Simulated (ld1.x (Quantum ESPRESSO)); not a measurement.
potassium (K) PAW: all-electron and pseudo phase curves

* Element: K (Z = 19)
* Generator: ld1.x (Quantum ESPRESSO) 7.5
* Type: PAW
* Functional: PBEsol
* Relativity: scalar-relativistic
* Frozen core: [Ne]
* Valence charge: 9
* Reference configuration: 3s2 3p6 3d0 4s0 4p1
* Partial waves: 3s (bound): rcut 1.70, rcutus 1.85 bohr; 4s (bound, empty): rcut 1.70, rcutus 1.85 bohr; 3p (bound): rcut 2.05, rcutus 2.55 bohr; 4p (bound): rcut 2.05, rcutus 2.55 bohr; 3d (bound, empty): rcut 4.00, rcutus 4.25 bohr; 3d channel at 0.3 Ry: rcut 4.00, rcutus 4.25 bohr
* Local potential: all-electron potential smoothed inside 2.95 bohr (lloc = -2)
* Core correction: Bessel-smoothed model core inside 0.95 bohr
* Augmentation charge: PSQ, inside the norm-conserving radii

The phase is arctan(r·u′/u) with u = r·R(r), unwrapped; energies in Ry, scanned from -5 to 5 Ry. A pole is an energy at which the radial function vanishes at the test radius. The pseudo phase is shifted by a multiple of π to meet the all-electron one at the reference energy, and phase errors are pseudo minus all-electron; the curves can meet again beyond the range given. Levels narrower than the energy grid can be missing from the lists of poles.

For each channel, where are the poles, and over which energies does the pseudopotential scatter like the atom?

| channel | radius (bohr) | reference energy (Ry) | poles, all-electron | poles, pseudo | unbroken range about the reference energy with phases within 0.05 rad | phase error 1 Ry above the reference energy (rad) |
| --- | --- | --- | --- | --- | --- | --- |
| s | 4.59 | -0.21 | 0.30, 2.81 | 0.30, 2.81 | below 4.5 | +0.000 |
| p | 4.59 | -0.10 | 0.72, 3.30 | 0.72, 3.31 | below 4.7 | +0.000 |
| d | 4.59 | -0.03 | 0.17, 1.55, 4.05 | 0.17, 1.76 | below 0.7 | +0.046 |

Phases in the s channel:

| E (Ry) | all-electron | pseudo |
| --- | --- | --- |
| -5.00 | 1.470 | 1.470 |
| -4.74 | 1.467 | 1.467 |
| -4.48 | 1.464 | 1.464 |
| -4.22 | 1.460 | 1.460 |
| -3.96 | 1.456 | 1.456 |
| -3.70 | 1.452 | 1.452 |
| -3.44 | 1.447 | 1.447 |
| -3.18 | 1.442 | 1.442 |
| -2.92 | 1.435 | 1.435 |
| -2.66 | 1.430 | 1.430 |
| -2.40 | 1.420 | 1.420 |
| -2.14 | 1.409 | 1.409 |
| -1.88 | 1.395 | 1.395 |
| -1.62 | 1.378 | 1.378 |
| -1.36 | 1.354 | 1.354 |
| -1.10 | 1.319 | 1.319 |
| -0.84 | 1.259 | 1.259 |
| -0.58 | 1.124 | 1.124 |
| -0.32 | 0.537 | 0.537 |
| -0.06 | -1.167 | -1.167 |
| 0.20 | -1.516 | -1.516 |
| 0.46 | -1.643 | -1.643 |
| 0.72 | -1.745 | -1.744 |
| 0.98 | -1.896 | -1.896 |
| 1.24 | -2.356 | -2.352 |
| 1.50 | -3.893 | -3.886 |
| 1.76 | -4.413 | -4.412 |
| 2.02 | -4.560 | -4.559 |
| 2.28 | -4.631 | -4.630 |
| 2.54 | -4.677 | -4.676 |
| 2.80 | -4.711 | -4.711 |
| 3.06 | -4.742 | -4.741 |
| 3.32 | -4.774 | -4.773 |
| 3.58 | -4.812 | -4.810 |
| 3.84 | -4.867 | -4.865 |
| 4.10 | -4.972 | -4.967 |
| 4.36 | -5.304 | -5.285 |
| 4.62 | -6.899 | -6.860 |
| 4.88 | -7.536 | -7.531 |

Run time: the run behind this took 1.1 s of wall time on one thread (processor not recorded).
